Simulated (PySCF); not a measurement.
Isomers of C10H9F, mass 148.069 u with the commonest isotopes. Level of theory: PBE0-D3(BJ)/def2-SVP geometry optimisation, gas phase (PySCF 2.14.0). One conformer each, none proved a minimum here; rigid rotors.

**Question.** Order these by out-of-plane moment Σ m c² = (Ia + Ib − Ic)/2, largest first.
A. `[F:1][CH2:2][C:3]1=[CH:4][CH2:5][c:6]2[cH:7][cH:8][cH:9][cH:10][c:11]21` with F1–C2–C3–C4 1°
B. `[F:1][CH2:2][c:3]1[cH:4][cH:5][cH:6][c:7]2[c:8]1[CH2:9][CH:10]=[CH:11]2` with F1–C2–C3–C4 132°
C. `[F:1][c:2]1[cH:3][cH:4][cH:5][c:6]([C@:7]23[CH2:8][C@H:9]2[CH2:10]3)[cH:11]1` with C5–C6–C7–C8 -9°

**Answer.** C (15.36 u·Å²), B (11.51 u·Å²), A (3.17 u·Å²).

**Question.** Order these by radius of gyration √(Σ m r²/M), smallest first.
A. `[F:1][CH2:2][c:3]1[cH:4][cH:5][cH:6][c:7]2[c:8]1[CH2:9][CH:10]=[CH:11]2` with F1–C2–C3–C4 132°
B. `[F:1][c:2]1[cH:3][cH:4][cH:5][c:6]([C@:7]23[CH2:8][C@H:9]2[CH2:10]3)[cH:11]1` with C5–C6–C7–C8 -9°
C. `[F:1][CH2:2][C:3]1=[CH:4][CH2:5][c:6]2[cH:7][cH:8][cH:9][cH:10][c:11]21` with F1–C2–C3–C4 1°

**Answer.** A (2.248 Å), C (2.401 Å), B (2.439 Å).

**Question.** Order these by rotational constant B, smallest first.
A. `[F:1][CH2:2][C:3]1=[CH:4][CH2:5][c:6]2[cH:7][cH:8][cH:9][cH:10][c:11]21` with F1–C2–C3–C4 1°
B. `[F:1][c:2]1[cH:3][cH:4][cH:5][c:6]([C@:7]23[CH2:8][C@H:9]2[CH2:10]3)[cH:11]1` with C5–C6–C7–C8 -9°
C. `[F:1][CH2:2][c:3]1[cH:4][cH:5][cH:6][c:7]2[c:8]1[CH2:9][CH:10]=[CH:11]2` with F1–C2–C3–C4 132°

**Answer.** B (735.8 MHz), A (779.9 MHz), C (1169 MHz).

| SMILES | point group | Ia (u·Å²) | Ib (u·Å²) | Ic (u·Å²) | κ | μa (D) | μb (D) | μc (D) |
| --- | --- | --- | --- | --- | --- | --- | --- | --- |
| FCc1cccc2c1CC=C2 | C1 | 327.50 | 432.48 | 736.96 | 0.13 | 0.35 | 0.39 | 1.00 |
| Fc1cccc([C@]23C[C@H]2C3)c1 | C1 | 209.49 | 686.87 | 865.64 | -0.83 | 1.14 | 0.93 | 0.49 |
| FCC1=CCc2ccccc21 | Cs | 208.52 | 648.02 | 850.20 | -0.80 | 1.27 | 0.06 | 0.02 |

Timing: 3 timed runs behind this (PBE0-D3(BJ)/def2-SVP geometry optimisation; inputs of 20 atoms) took 2.8 to 16 min of wall time each, on one thread of Arm Neoverse V2 (where recorded). Some hosts were shared with other jobs.
